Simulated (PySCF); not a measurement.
PySCF input file for B(Cl)(Me)(OMe) (C₂H₆BClO), SMILES COB(C)Cl, r2SCAN/def2-TZVP. Geometry optimised at B3LYP-D3(BJ)/def2-SVP. This is a generated structure with no PubChem entry under its InChIKey; it may be hypothetical. Other conformers were not sampled.

```python
import numpy as np
from pyscf import gto, scf, dft, lo
from pyscf.data import radii
from pyscf.prop.polarizability import rks as pol

mol = gto.M(
    atom='''
    B    -0.08674888    0.06947581    0.17981802
    Cl    1.00909220    1.48257978    0.11169906
    C    -1.11237767   -0.01735606    1.36852118
    H    -1.73470006   -0.92406431    1.38485728
    H    -1.78406649    0.85735686    1.33238933
    H    -0.57723308    0.05439362    2.32988014
    O     0.06981271   -0.80826260   -0.82454762
    C    -0.66058760   -1.99962961   -1.02754973
    H    -1.32456372   -1.87825623   -1.89838770
    H     0.04783994   -2.81388520   -1.24298361
    H    -1.26880979   -2.27876530   -0.15317732
    ''',
    basis='def2-TZVP',
    charge=0,
    spin=0,
    max_memory=1600,
    verbose=4,
)
mf = dft.RKS(mol, xc='r2scan').density_fit(auxbasis='def2-universal-jkfit')
mf.grids.level = 4
mf.conv_tol = 1e-10
mf.max_cycle = 100
mf.kernel()
mf.analyze()

# [left out here: the lines that compute and print the populations, bond orders and multipoles]
```

Log of the run:

```
[...]
MO #129 energy= 2.41018840811208   occ= 0
MO #130 energy= 2.45412251314759   occ= 0
MO #131 energy= 2.46889648739296   occ= 0
MO #132 energy= 2.50970586764455   occ= 0
MO #133 energy= 2.52877654187498   occ= 0
MO #134 energy= 2.57189438285558   occ= 0
MO #135 energy= 2.60891898538922   occ= 0
MO #136 energy= 2.62566597498768   occ= 0
MO #137 energy= 2.63684904415708   occ= 0
MO #138 energy= 2.67093942373159   occ= 0
MO #139 energy= 2.71622501668494   occ= 0
MO #140 energy= 2.74292039204419   occ= 0
MO #141 energy= 2.77017023696627   occ= 0
MO #142 energy= 2.79514722973151   occ= 0
MO #143 energy= 2.83388664817762   occ= 0
MO #144 energy= 2.85806191894514   occ= 0
MO #145 energy= 2.92863327676781   occ= 0
MO #146 energy= 2.95956718656359   occ= 0
MO #147 energy= 3.04254808272229   occ= 0
MO #148 energy= 3.07928528539631   occ= 0
MO #149 energy= 3.1220402769045    occ= 0
MO #150 energy= 3.14657696612707   occ= 0
MO #151 energy= 3.2329996172058    occ= 0
MO #152 energy= 3.24055835723175   occ= 0
MO #153 energy= 3.25885224898043   occ= 0
MO #154 energy= 3.29576691284975   occ= 0
MO #155 energy= 3.36164893542353   occ= 0
MO #156 energy= 3.39436397806837   occ= 0
MO #157 energy= 3.41962936151991   occ= 0
MO #158 energy= 3.44043956785939   occ= 0
MO #159 energy= 3.46514110217592   occ= 0
MO #160 energy= 3.5361233411414    occ= 0
MO #161 energy= 3.5929492318458    occ= 0
MO #162 energy= 3.63153190582274   occ= 0
MO #163 energy= 3.64847284142956   occ= 0
MO #164 energy= 3.67952403150491   occ= 0
MO #165 energy= 3.71360296436152   occ= 0
MO #166 energy= 3.72846369543034   occ= 0
MO #167 energy= 3.79212946862233   occ= 0
MO #168 energy= 3.81435730687204   occ= 0
MO #169 energy= 3.99056152249937   occ= 0
MO #170 energy= 4.12636626322968   occ= 0
MO #171 energy= 4.27649565902244   occ= 0
MO #172 energy= 4.32373114143786   occ= 0
MO #173 energy= 4.37878674666555   occ= 0
MO #174 energy= 4.44977886473239   occ= 0
MO #175 energy= 4.47918781481897   occ= 0
MO #176 energy= 4.53770602194586   occ= 0
MO #177 energy= 4.73220827188941   occ= 0
MO #178 energy= 5.36636217772919   occ= 0
MO #179 energy= 5.40660557312849   occ= 0
MO #180 energy= 5.73476591857774   occ= 0
MO #181 energy= 5.7958308767887    occ= 0
MO #182 energy= 5.98294673791288   occ= 0
MO #183 energy= 6.20197591668489   occ= 0
MO #184 energy= 6.39889630665792   occ= 0
MO #185 energy= 6.64572177214088   occ= 0
MO #186 energy= 6.76874084946156   occ= 0
MO #187 energy= 6.96885841777812   occ= 0
MO #188 energy= 7.14422738186159   occ= 0
MO #189 energy= 7.34271510459342   occ= 0
MO #190 energy= 10.8162223279649   occ= 0
MO #191 energy= 10.9143407127999   occ= 0
MO #192 energy= 11.3829781702812   occ= 0
MO #193 energy= 15.1046106892798   occ= 0
MO #194 energy= 22.2964711884438   occ= 0
MO #195 energy= 22.3494368341487   occ= 0
MO #196 energy= 25.2775049359864   occ= 0
MO #197 energy= 43.9014487673583   occ= 0
 ** Mulliken pop on meta-lowdin orthogonal AOs  **
 ** Mulliken pop  **
pop of  0 B 1s            1.99970
pop of  0 B 2s            0.74820
pop of  0 B 3s            0.00729
pop of  0 B 4s            0.00035
pop of  0 B 5s            0.00062
pop of  0 B 2px           0.62076
pop of  0 B 2py           0.60246
pop of  0 B 2pz           0.65373
pop of  0 B 3px           0.00782
pop of  0 B 3py           0.00888
pop of  0 B 3pz           0.00945
pop of  0 B 4px           0.00029
pop of  0 B 4py           0.00095
pop of  0 B 4pz           0.00116
pop of  0 B 3dxy          0.00318
pop of  0 B 3dyz          0.00204
pop of  0 B 3dz^2         0.00237
pop of  0 B 3dxz          0.00208
pop of  0 B 3dx2-y2       0.00287
pop of  0 B 4dxy          0.00047
pop of  0 B 4dyz          0.00031
pop of  0 B 4dz^2         0.00060
pop of  0 B 4dxz          0.00049
pop of  0 B 4dx2-y2       0.00022
pop of  0 B 4f-3          0.00054
pop of  0 B 4f-2          0.00048
pop of  0 B 4f-1          0.00057
pop of  0 B 4f+0          0.00020
pop of  0 B 4f+1          0.00051
pop of  0 B 4f+2          0.00054
pop of  0 B 4f+3          0.00083
pop of  1 Cl 1s           1.99999
pop of  1 Cl 2s           1.99978
pop of  1 Cl 3s           1.81939
pop of  1 Cl 4s           0.00335
pop of  1 Cl 5s           0.00016
pop of  1 Cl 2px          1.99993
pop of  1 Cl 2py          1.99993
pop of  1 Cl 2pz          1.99994
pop of  1 Cl 3px          1.73461
pop of  1 Cl 3py          1.63696
pop of  1 Cl 3pz          1.92098
pop of  1 Cl 4px          0.00221
pop of  1 Cl 4py          0.00289
pop of  1 Cl 4pz          0.00239
pop of  1 Cl 5px          0.00012
pop of  1 Cl 5py          0.00012
pop of  1 Cl 5pz          0.00013
pop of  1 Cl 6px          0.00008
pop of  1 Cl 6py          0.00012
pop of  1 Cl 6pz          0.00014
pop of  1 Cl 3dxy         0.00710
pop of  1 Cl 3dyz         0.00125
pop of  1 Cl 3dz^2        0.00273
pop of  1 Cl 3dxz         0.00085
pop of  1 Cl 3dx2-y2      0.00268
pop of  1 Cl 4dxy         0.00008
pop of  1 Cl 4dyz         0.00023
pop of  1 Cl 4dz^2        0.00004
pop of  1 Cl 4dxz         0.00011
pop of  1 Cl 4dx2-y2      0.00020
pop of  1 Cl 4f-3         0.00021
pop of  1 Cl 4f-2         0.00010
pop of  1 Cl 4f-1         0.00020
pop of  1 Cl 4f+0         0.00007
pop of  1 Cl 4f+1         0.00012
pop of  1 Cl 4f+2         0.00002
pop of  1 Cl 4f+3         0.00040
pop of  2 C 1s            1.99990
pop of  2 C 2s            1.04486
pop of  2 C 3s            0.00208
pop of  2 C 4s            0.00133
pop of  2 C 5s            0.00004
pop of  2 C 2px           1.14529
pop of  2 C 2py           1.11888
pop of  2 C 2pz           1.16511
pop of  2 C 3px           0.00196
pop of  2 C 3py           0.00237
pop of  2 C 3pz           0.00143
pop of  2 C 4px           0.00034
pop of  2 C 4py           0.00036
pop of  2 C 4pz           0.00032
pop of  2 C 3dxy          0.00098
pop of  2 C 3dyz          0.00023
pop of  2 C 3dz^2         0.00056
pop of  2 C 3dxz          0.00077
pop of  2 C 3dx2-y2       0.00048
pop of  2 C 4dxy          0.00044
pop of  2 C 4dyz          0.00012
pop of  2 C 4dz^2         0.00037
pop of  2 C 4dxz          0.00018
pop of  2 C 4dx2-y2       0.00005
pop of  2 C 4f-3          0.00003
pop of  2 C 4f-2          0.00002
pop of  2 C 4f-1          0.00003
pop of  2 C 4f+0          0.00008
pop of  2 C 4f+1          0.00124
pop of  2 C 4f+2          0.00002
pop of  2 C 4f+3          0.00086
pop of  3 H 1s            0.87494
pop of  3 H 2s            0.00342
pop of  3 H 3s            0.00189
pop of  3 H 2px           0.00031
pop of  3 H 2py           0.00042
pop of  3 H 2pz           0.00012
pop of  4 H 1s            0.84592
pop of  4 H 2s            0.00412
pop of  4 H 3s            0.00220
pop of  4 H 2px           0.00027
pop of  4 H 2py           0.00039
pop of  4 H 2pz           0.00013
pop of  5 H 1s            0.84690
pop of  5 H 2s            0.00415
pop of  5 H 3s            0.00222
pop of  5 H 2px           0.00019
pop of  5 H 2py           0.00008
pop of  5 H 2pz           0.00051
pop of  6 O 1s            1.99995
pop of  6 O 2s            1.53758
pop of  6 O 3s            0.00324
pop of  6 O 4s            0.00066
pop of  6 O 5s            0.00002
pop of  6 O 2px           1.67167
pop of  6 O 2py           1.41212
pop of  6 O 2pz           1.69482
pop of  6 O 3px           0.00376
pop of  6 O 3py           0.00388
pop of  6 O 3pz           0.00348
pop of  6 O 4px           0.00046
pop of  6 O 4py           0.00023
pop of  6 O 4pz           0.00052
pop of  6 O 3dxy          0.00194
pop of  6 O 3dyz          0.00223
pop of  6 O 3dz^2         0.00203
pop of  6 O 3dxz          0.00150
pop of  6 O 3dx2-y2       0.00084
pop of  6 O 4dxy          0.00013
pop of  6 O 4dyz          0.00025
pop of  6 O 4dz^2         0.00014
pop of  6 O 4dxz          0.00011
pop of  6 O 4dx2-y2       0.00008
pop of  6 O 4f-3          0.00013
pop of  6 O 4f-2          0.00015
pop of  6 O 4f-1          0.00044
pop of  6 O 4f+0          0.00008
pop of  6 O 4f+1          0.00001
pop of  6 O 4f+2          0.00028
pop of  6 O 4f+3          0.00022
pop of  7 C 1s            1.99991
pop of  7 C 2s            1.02693
pop of  7 C 3s            0.00342
pop of  7 C 4s            0.00135
pop of  7 C 5s            0.00010
pop of  7 C 2px           1.04702
pop of  7 C 2py           0.87503
pop of  7 C 2pz           1.13556
pop of  7 C 3px           0.00439
pop of  7 C 3py           0.00511
pop of  7 C 3pz           0.00343
pop of  7 C 4px           0.00044
pop of  7 C 4py           0.00057
pop of  7 C 4pz           0.00037
pop of  7 C 3dxy          0.00232
pop of  7 C 3dyz          0.00162
pop of  7 C 3dz^2         0.00132
pop of  7 C 3dxz          0.00182
pop of  7 C 3dx2-y2       0.00209
pop of  7 C 4dxy          0.00022
pop of  7 C 4dyz          0.00014
pop of  7 C 4dz^2         0.00013
pop of  7 C 4dxz          0.00023
pop of  7 C 4dx2-y2       0.00004
pop of  7 C 4f-3          0.00008
pop of  7 C 4f-2          0.00042
pop of  7 C 4f-1          0.00004
pop of  7 C 4f+0          0.00003
pop of  7 C 4f+1          0.00112
pop of  7 C 4f+2          0.00005
pop of  7 C 4f+3          0.00059
pop of  8 H 1s            0.86777
pop of  8 H 2s            0.00524
pop of  8 H 3s            0.00254
pop of  8 H 2px           0.00033
pop of  8 H 2py           0.00014
pop of  8 H 2pz           0.00057
pop of  9 H 1s            0.86303
pop of  9 H 2s            0.00543
pop of  9 H 3s            0.00257
pop of  9 H 2px           0.00043
pop of  9 H 2py           0.00045
pop of  9 H 2pz           0.00012
pop of  10 H 1s           0.88619
pop of  10 H 2s           0.00438
pop of  10 H 3s           0.00232
pop of  10 H 2px          0.00035
pop of  10 H 2py          0.00023
pop of  10 H 2pz          0.00059
 [note: PySCF takes these on meta-Lowdin orbitals]
 ** Mulliken atomic charges  **
charge of    0B =      0.32005
charge of    1Cl =     -0.13965
charge of    2C =     -0.49071
charge of    3H =      0.11891
charge of    4H =      0.14698
charge of    5H =      0.14595
charge of    6O =     -0.34294
charge of    7C =     -0.11589
charge of    8H =      0.12341
charge of    9H =      0.12797
charge of   10H =      0.10594
Dipole moment(X, Y, Z, Debye): -1.95879, -2.32338,  0.25513
Mulliken charges [ 0.2714 -0.1955 -0.4176  0.1027  0.1374  0.138  -0.2302 -0.1396  0.1199
  0.1224  0.091 ] spin [0. 0. 0. 0. 0. 0. 0. 0. 0. 0. 0.]
lowdin charges [-1.0861  0.5145 -0.2815  0.1333  0.1585  0.1568  0.3559 -0.2894  0.1143
  0.1146  0.1089] spin [0. 0. 0. 0. 0. 0. 0. 0. 0. 0. 0.]
meta_lowdin charges [ 0.32   -0.1397 -0.4907  0.1189  0.147   0.1459 -0.3429 -0.1159  0.1234
  0.128   0.1059] spin [0. 0. 0. 0. 0. 0. 0. 0. 0. 0. 0.]
IAO charges [ 0.3717 -0.1366 -0.6162  0.1462  0.1769  0.1759 -0.3632 -0.1978  0.1534
  0.1587  0.131 ] spin [0. 0. 0. 0. 0. 0. 0. 0. 0. 0. 0.]
bond order B1-Cl2: Mayer 1.229, Wiberg (Lowdin) 2.036
bond order B1-C3: Mayer 1.025, Wiberg (Lowdin) 1.345
bond order Cl2-C3: Mayer -0.021, Wiberg (Lowdin) 0.113
bond order B1-H4: Mayer 0.006, Wiberg (Lowdin) 0.113
bond order C3-H4: Mayer 0.955, Wiberg (Lowdin) 0.866
bond order B1-H5: Mayer 0.029, Wiberg (Lowdin) 0.134
bond order C3-H5: Mayer 0.942, Wiberg (Lowdin) 0.847
bond order B1-H6: Mayer 0.027, Wiberg (Lowdin) 0.132
bond order C3-H6: Mayer 0.946, Wiberg (Lowdin) 0.850
bond order B1-O7: Mayer 1.356, Wiberg (Lowdin) 1.930
bond order Cl2-O7: Mayer 0.006, Wiberg (Lowdin) 0.109
bond order C3-O7: Mayer -0.004, Wiberg (Lowdin) 0.105
bond order B1-C8: Mayer 0.043, Wiberg (Lowdin) 0.251
bond order O7-C8: Mayer 0.885, Wiberg (Lowdin) 1.396
bond order C8-H9: Mayer 0.972, Wiberg (Lowdin) 0.934
bond order C8-H10: Mayer 0.975, Wiberg (Lowdin) 0.935
bond order C8-H11: Mayer 0.967, Wiberg (Lowdin) 0.921
dipole / D [-1.9588 -2.3234  0.2551] traceless quadrupole (Buckingham) / D A [[-1.3668  0.0489  1.672 ]
 [ 0.0489  1.9169  1.8494]
 [ 1.672   1.8494 -0.55  ]]
ESP charges [ 0.5428 -0.2456 -0.5483  0.1421  0.1362  0.1346 -0.3542 -0.0805  0.1003
  0.106   0.0667]
Isotropic polarizability 55.1970852465
Polarizability anisotropy 9.8546271317
 [note: PySCF takes this from the diagonal elements only, so it depends on the orientation; the off-diagonal elements here are large (xy 8.84, xz -2.33, yz 6.32 bohr^3) and the true anisotropy is much larger]
```

The calculation finished and met its thresholds.

Cost: around 3 core-minutes (rough).
